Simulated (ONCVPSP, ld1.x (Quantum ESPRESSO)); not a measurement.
**Hardness and transferability of assorted potentials**

Generated with ld1.x 7.5 (TM, RRKJ, ultrasoft, PAW), atompaw 4.2 or ONCVPSP 4.0.1. The cutoff is in Ry: for ld1.x and atompaw files where the sum of valence levels is converged to 10 mRy in a Bessel basis, for ONCV files where the hardest occupied wave has 1 mHa per electron of residual kinetic energy. The error is the largest all-electron minus pseudo excitation energy over each file’s own test configurations (ionisations up to +4, promotions, holes and added fractions of an electron), all of which were solved. The labels leave out finer settings (local radius, basis sizes, second energies), which also bear on the numbers. Spin-polarised tests are not counted. The rows are a selection from randomly drawn settings: files with unsolved tests, undetermined cutoffs or missed reference levels are left out.

A true bound ghost makes a file unfit for plane-wave use even where its test errors are small: the radial tests pick states by their node count and pass the ghost by.

```tsv
element	potential	cutoff (Ry)	largest error (meV)	bound ghosts
Ni	RRKJ, PW91, scalar-relativistic, rc 2.40/1.40/1.44 (spd), local s, core correction no, reference 3p6 3d8 4s1.5 4p0	90	-1218	none
Tc	ONCV, LDA (Perdew-Wang 92), fully relativistic, rc 2.44/1.12/2.24 (spd), local smoothed, core correction yes, reference 4p6 4d5 5s2, qcut 2.1/7.7/8, projectors 2/3/1	111	+53	s, p3/2, p1/2
Ba	ONCV, PBE, fully relativistic, rc 2.25/2.30/2.15 (spd), local smoothed, core correction yes, reference 5s2 5p6 6s1, qcut 4.5/6.5/5.6, projectors 2/3/2	25	-16	none
Ir	ONCV, LDA (Perdew-Wang 92), non-relativistic, rc 1.90/1.60/1.60 (spd), local d, core correction yes, reference 5s2 5p6 5d7 6s2, qcut 6.2/9.5/11.5, projectors 2/2/0	57	-5.5	none
U	ONCV, PBE, scalar-relativistic, rc 2.25/2.15/4.00/1.80 (spdf), local smoothed, core correction yes, reference 5f3 6s2 6p6 6d1 7s1, qcut 4/3.5/4.8/9.5, projectors 2/1/2/2	70	+82	none
Am	ONCV, Wu-Cohen, scalar-relativistic, rc 1.95/3.45/3.70/1.40 (spdf), local smoothed, core correction yes, reference 5f7 6s2 6p6 7s1.5 7p0.5, qcut 5.6/3.7/2.6/11, projectors 2/3/2/1	98	-47	s
```

Problem. Fill in the row for Ca: ONCV, PBEsol, scalar-relativistic, rc 1.85/1.55/1.70 (spd), local smoothed, core correction yes, reference 3s2 3p6 4s2, qcut 7.9/9.4/5.2, projectors 3/1/1.

Solution. cutoff 39 Ry, largest error -1.5 meV, bound ghosts: none.

Problem. Fill in the row for Os: ONCV, LDA (Perdew-Zunger), scalar-relativistic, rc 1.90/1.70/2.00 (spd), local smoothed, core correction no, reference 5s2 5p6 5d6 6s2, qcut 6.6/8.5/9.4, projectors 2/2/2.

Solution. cutoff 42 Ry, largest error -20 meV, bound ghosts: none.

Timing: 8 timed runs behind this needed 2.9 to 6.8 s of wall time each (median 4.9 s), on one thread (processor not recorded).
